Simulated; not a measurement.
Harmonic frequencies (cm⁻¹) at PBE0-D4/def2-TZVP from the program: 16, 27, 58, 79, 80, 96, 101, 147, 188, 196, 255, 268, 322, 335, 372, 492, 506, 561, 593, 627, 684, 718, 736, 913, 952, 970, 1187, 1326, 1446, 1447, 1473, 1485, 1797, 1798, 2177, 2190, 3026, 3061, 3102, 3136, 3152, 3167.

Each molecule was computed in one conformer, which needn't be the lowest.

Task: Which molecule is it?
A. `C[S][In]([CH3])[SiH2][InH2]`
B. `C1[SiH2]N[SiH2]1`
C. `CN1C[SiH2]1`
D. `B[SiH](C)S`

Result: A.

Wall times of runs on species here: PBE0-D4/def2-TZVP vibrational analysis (4 runs), 2.8 to 5.8 min each. They ran on 2 threads of various AMD EPYC, Arm Neoverse and Intel Xeon processors, plus one NVIDIA H100 GPU for one of the runs. Shared hosts and GPUs; development build.
